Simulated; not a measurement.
1-butyl-3-methylimidazolium iodide, `CCCCn1cc[n+](C)c1.[I-]` was relaxed with PBE-D4 (def2-SVP) in these states: charge -1 doublet, neutral singlet. The geometries follow in no particular order.

In the def2 sets I takes a core potential; there is no spin–orbit coupling.

A:

```tsv
atom	x (Å)	y (Å)	z (Å)
C1	3.496	0.093	1.493
C2	2.549	0.242	0.301
C3	1.385	1.202	0.565
C4	0.371	1.299	-0.573
N5	-0.222	-0.009	-0.890
C6	-1.019	-0.124	-2.040
C7	-2.090	-0.920	-1.767
N8	-2.005	-1.364	-0.449
C9	-3.193	-1.623	0.349
C10	-0.886	-0.727	0.148
H11	3.944	1.068	1.783
H12	4.332	-0.607	1.280
H13	2.957	-0.293	2.384
H14	3.119	0.590	-0.591
H15	2.134	-0.750	0.020
H16	0.838	0.891	1.483
H17	1.772	2.224	0.774
H18	-0.447	2.011	-0.298
H19	0.868	1.670	-1.499
H20	-0.760	0.402	-2.966
H21	-2.927	-1.209	-2.413
H22	-2.913	-2.218	1.245
H23	-3.918	-2.218	-0.246
H24	-3.663	-0.661	0.674
H25	-0.273	-1.331	0.855
I26	-3.448	2.360	0.378
```

B:

```xyz
26

C     3.3592   -1.5081    0.1044
C     1.9242   -1.3980   -0.4114
C     1.6360   -0.0628   -1.1046
C     0.2175    0.0873   -1.6469
N    -0.8140   -0.0120   -0.6139
C    -2.1049   -0.4846   -0.8102
C    -2.8488   -0.1188    0.2815
N    -2.0072    0.5747    1.1416
C    -2.4113    1.3689    2.2868
C    -0.8030    0.7388    0.5237
H     4.0946   -1.4103   -0.7212
H     3.5424   -2.4818    0.6012
H     3.5852   -0.7087    0.8406
H     1.7126   -2.2292   -1.1208
H     1.2119   -1.5393    0.4312
H     1.8591    0.7912   -0.4272
H     2.3255    0.0733   -1.9653
H     0.0924    1.0939   -2.1115
H    -0.0062   -0.6951   -2.3996
H    -2.3818   -1.0509   -1.7036
H    -3.8979   -0.3074    0.5256
H    -1.6983    1.2309    3.1226
H    -3.4175    1.0530    2.6155
H    -2.4138    2.4408    1.9814
H     0.0992    1.0884    1.0291
I    -0.8553    3.4658   -0.4489
```

Q: Judge from the bond lengths which geometry belongs to which state (an estimate).

A: A is the charge -1 doublet (N5–C10 1.426 Å, N8–C10 1.419 Å, C10–H25 1.114 Å); B is the neutral singlet (N5–C10 1.363 Å, N8–C10 1.363 Å, C10–H25 1.092 Å).

At PBE-D4/def2-SVP the highest occupied level of the relaxed charge -1 doublet lies above zero (up to 1.52 eV). Energy differences put its binding near zero (0.06 eV; each at its own geometry, to the charge 0 singlet, at PBE0-D4/def2-TZVP), which leaves it undecided. The charge -1 doublet has come apart into loosely held pieces.

Timing: of two timed runs behind this (PBE-D4/def2-SVP relaxation; inputs of 26 atoms), the shorter took 76 s of wall time and the longer 88 s, on 4 threads of Arm Neoverse V2. Launch command: `dft run in.yaml --threads 4 --pin off --events-out ev --progress --plain --max-ram 6963MiB`. The hosts were shared with other jobs. The program was a development build.
